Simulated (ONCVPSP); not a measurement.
## PBEsol ONCV dataset for polonium, scalar-relativistic all-electron reference.

polonium (Po), optimised norm-conserving Vanderbilt (ONCV), made with ONCVPSP 4.0.1 (PBEsol, scalar-relativistic). Core [Kr] 4d10 4f14 5s2, reference 5p6 5d10 6s2 6p2 (charge +2). Waves: 6s: rc 1.90 bohr, ncon 3, nbas 6, qcut 2.8 1/bohr, 1 projector; 5p+6p: rc 1.25 bohr, ncon 4, nbas 8, qcut 12.8 1/bohr, 2 projectors; 5d: rc 1.25 bohr, ncon 4, nbas 7, qcut 6.6 1/bohr, 2 projectors, debl 0.5 Ha. Local part: polynomial inside 1.05 bohr (lpopt 5, dvloc0 1 Ha). Core correction: Teter function, fcfact 5, rcfact 1.7.

In the d channel the program set the typed energies aside and used -1.892, 0.250 Ha.

- Cutoffs needed: 53 Ha and 89 Ha (the cutoffs (Ha) at which the residual kinetic energy of the hardest occupied pseudo-wave falls to 1 and 0.1 mHa per electron)
- Ghost test: ghosts flagged at negative energy: s at -328.5 eV; GHOST(+) flagged for s at 2.53 eV; a true bound ghost makes a file unfit for plane-wave use
- Largest excitation error: +15 meV (all-electron minus pseudo) for 5p6 5d10 6s2 6p4, out of 4 test configurations
- rms error of d²Exc/dni dnj: 3.50 mHa without and 2.23 mHa with the model core

The ONCVPSP run behind this needed 5.4 s of wall time on one thread (processor not recorded).
